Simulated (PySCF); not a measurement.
Isomers of C8H14FP, mass 160.082 u with the commonest isotopes. The calculation used PBE0/pcSseg-1 in PySCF (dipole) on a GFN2-xTB geometry, gas phase. One conformer each, none proved a minimum here; rigid rotors.

Question: Order these by radius of gyration √(Σ m r²/M), largest first.
A. `CC(C)(C)P1CCC=C1F`
B. `[CH3:1]/[C:2]([F:3])=[P:4]\[CH:5]1[CH2:6][CH2:7][CH2:8][CH2:9][CH2:10]1` with C2–P4–C5–C6 156°, P4–C5–C6–C7 180°, C5–C6–C7–C8 -58°, C6–C7–C8–C9 57°, C7–C8–C9–C10 -57°
C. `[CH3:1][CH2:2][CH2:3][P:4]1[CH2:5][C:6]([CH3:7])=[C:8]([F:9])[CH2:10]1` with C1–C2–C3–P4 -177°, C2–C3–P4–C5 -174°, C3–P4–C5–C6 81°, P4–C5–C6–C7 -168°, C6–C8–C10–P4 -13°, C3–P4–C10–C8 -80°

Answer: B (2.533 Å), C (2.442 Å), A (2.116 Å).

Question: Order these by out-of-plane moment Σ m c² = (Ia + Ib − Ic)/2, largest first.
A. `[CH3:1]/[C:2]([F:3])=[P:4]\[CH:5]1[CH2:6][CH2:7][CH2:8][CH2:9][CH2:10]1` with C2–P4–C5–C6 156°, P4–C5–C6–C7 180°, C5–C6–C7–C8 -58°, C6–C7–C8–C9 57°, C7–C8–C9–C10 -57°
B. `CC(C)(C)P1CCC=C1F`
C. `[CH3:1][CH2:2][C:3]([CH3:4])([CH3:5])[P:6]=[C:7]=[C:8]([CH3:9])[F:10]` with C1–C2–C3–C4 59°, C2–C3–P6–C7 -60°
D. `[CH3:1][CH2:2][CH2:3][P:4]1[CH2:5][C:6]([CH3:7])=[C:8]([F:9])[CH2:10]1` with C1–C2–C3–P4 -177°, C2–C3–P4–C5 -174°, C3–P4–C5–C6 81°, P4–C5–C6–C7 -168°, C6–C8–C10–P4 -13°, C3–P4–C10–C8 -80°

Answer: D (125.39 u·Å²), C (102.36 u·Å²), B (98.81 u·Å²), A (52.57 u·Å²).

Question: Order these by rotational constant C, largest first.
A. `[CH3:1][CH2:2][C:3]([CH3:4])([CH3:5])[P:6]=[C:7]=[C:8]([CH3:9])[F:10]` with C1–C2–C3–C4 59°, C2–C3–P6–C7 -60°
B. `[CH3:1]/[C:2]([F:3])=[P:4]\[CH:5]1[CH2:6][CH2:7][CH2:8][CH2:9][CH2:10]1` with C2–P4–C5–C6 156°, P4–C5–C6–C7 180°, C5–C6–C7–C8 -58°, C6–C7–C8–C9 57°, C7–C8–C9–C10 -57°
C. `CC(C)(C)P1CCC=C1F`
D. `[CH3:1][CH2:2][CH2:3][P:4]1[CH2:5][C:6]([CH3:7])=[C:8]([F:9])[CH2:10]1` with C1–C2–C3–P4 -177°, C2–C3–P4–C5 -174°, C3–P4–C5–C6 81°, P4–C5–C6–C7 -168°, C6–C8–C10–P4 -13°, C3–P4–C10–C8 -80°

Answer: C (818.1 MHz), D (609.7 MHz), A (592.5 MHz), B (518.8 MHz).

```tsv
SMILES	point group	Ia (u·Å²)	Ib (u·Å²)	Ic (u·Å²)	κ	μa (D)	μb (D)	μc (D)
CCCP1CC(C)=C(F)C1	C1	298.76	780.95	828.92	-0.93	0.43	0.64	0.96
CC(C)(C)P1CCC=C1F	C1	324.19	491.14	617.72	-0.43	0.23	2.05	1.36
C/C(F)=P\C1CCCCC1	C1	200.77	878.53	974.15	-0.94	2.00	1.97	1.27
CCC(C)(C)P=C=C(C)F	C1	293.31	764.42	853.00	-0.88	0.53	1.42	1.38
```

Cost: 4 timed runs behind this (PBE0/pcSseg-1 NMR shielding; inputs of 24 atoms) took 69 s to 2.7 min of wall time each, on one thread of various Arm Neoverse processors (where recorded). Some hosts were shared, so the times are rough.
